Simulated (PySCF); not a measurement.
BeF2, singlet, at the strongly bent GFN2-xTB geometry of its triplet state, not relaxed for the singlet. The true singlet ground state is linear and has no dipole moment, so the values below belong to this distorted shape only.

The PySCF input:
```python
from pyscf import gto, scf, dft

mol = gto.Mole()
mol.atom = '''
    Be   -0.339317    0.411648   -0.785510
    F     1.035833   -0.108835   -0.249415
    F    -0.885025   -0.074120    0.598531
'''
mol.basis = 'def2-svp'
mol.charge = 0
mol.spin = 0
mol.verbose = 5
mol.build()

mf = dft.RKS(mol)
mf.xc = 'pbe0'
mf.kernel()
```

Task: What Mulliken (on the basis functions themselves) charges in atom order does PBE0/def2-SVP (PySCF) give?

Result: Be1 0.83, F2 -0.42, F3 -0.42

Task: Estimate the dipole moment that PBE0/def2-SVP returns for this input.

Result: 6.07 D

Task: Give the HOMO energy at the level PBE0/def2-SVP.

Result: -8.26 eV

Task: What is the computed total energy (PBE0/def2-SVP)?

Result: -214.0550 Eh
